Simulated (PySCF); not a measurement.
PySCF was given this input for the sulfur trioxide cation, a doublet, with one S–O bond stretched far beyond its equilibrium length:
```python
from pyscf import gto, scf, dft

mol = gto.M(
    atom='''
O    -0.693600   -1.240031   -0.046133
S    -0.000000   -0.000000    0.000000
O    -0.727041    1.221594   -0.002097
O     2.557153    0.033186    0.086814
''',
    basis='cc-pvdz',
    charge=1,
    spin=1,
    verbose=4,
)

mf = dft.UKS(mol)
mf.xc = 'pbe'
mf.kernel()
mo_i, mo_e, stable_i, stable_e = mf.stability(internal=True, external=False, return_status=True, nroots=6, tol=1e-6)
print('internally stable:', stable_i, ' externally stable:', stable_e)
if not stable_i:
    umf = mf.copy()
    umf.scf_summary = {}
    umf.kernel(umf.make_rdm1(mo_i, mf.mo_occ))
mf.analyze()
```

Problem. Give the nuclear repulsion energy at the level PBE/cc-pVDZ (PySCF).

Solution. 154.9080 Eh

Problem. Predict the number of basis functions from PBE/cc-pVDZ.

Solution. 60

Problem. Give the <S^2> at the level PBE/cc-pVDZ.

Solution. 1.632

Problem. Predict the HOMO energy from PBE/cc-pVDZ.

Solution. -14.90 eV

The <S^2> lies far above that of a pure doublet: the unrestricted solution is heavily spin-contaminated, with most of the unpaired spin on the distant oxygen. The HOMO energy and <S^2> belong to this state, which is internally stable but isn't shown to be the lowest.
